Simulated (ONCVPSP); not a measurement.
**iron: excitation energies, all-electron against ONCV**

ONCVPSP 4.0.1 input, shortened (lines: element, Z, core and valence counts, functional; n l f; lmax; l rc ep ncon nbas qcut; lloc lpopt rc5 dvloc0; l nproj debl; icmod fcfact rcfact), PBE, scalar-relativistic:

```
  Fe 26.00    3    4        4      upf
    1    0    2.00
    2    0    2.00
    2    1    6.00
    3    0    2.00
    3    1    6.00
    3    2    7.00
    4    0    1.00
    2
    0    1.30    0.00    4    7   11.60
    1    1.20    0.00    4    8    9.20
    2    1.75    0.00    3    7    8.20
    4    5    0.85    3.00
    0    2    3.70
    1    2    3.10
    2    2    2.80
    3    2.50    1.10
```

Energies are relative to the spin-unpolarised reference configuration 3s2 3p6 3d7 4s1; without spin polarisation the order of configurations can differ from experiment. Not all tests gave a result: 1 of 4 tests not solved or not reliable.

```
valence configuration  charge  ΔE all-electron (eV)  error AE − PS (meV)
      3s2 3p6 3d6 4s2       0                 0.792                  +60
      3s2 3p6 3d6 4s1      +1                 9.521                  +35
      3s2 3p6 3d6 4s0      +2                25.724                 +8.6
```

Levels in the configuration 3s2 3p6 3d6 4s1:

```tsv
level	all-electron (eV)	pseudo (eV)
3s	-102.544	-102.462
3p	-68.582	-68.525
3d	-15.956	-15.850
4s	-12.329	-12.353
```

Time and hardware: the ONCVPSP run behind this took 3.2 s of wall time on one thread (processor not recorded).
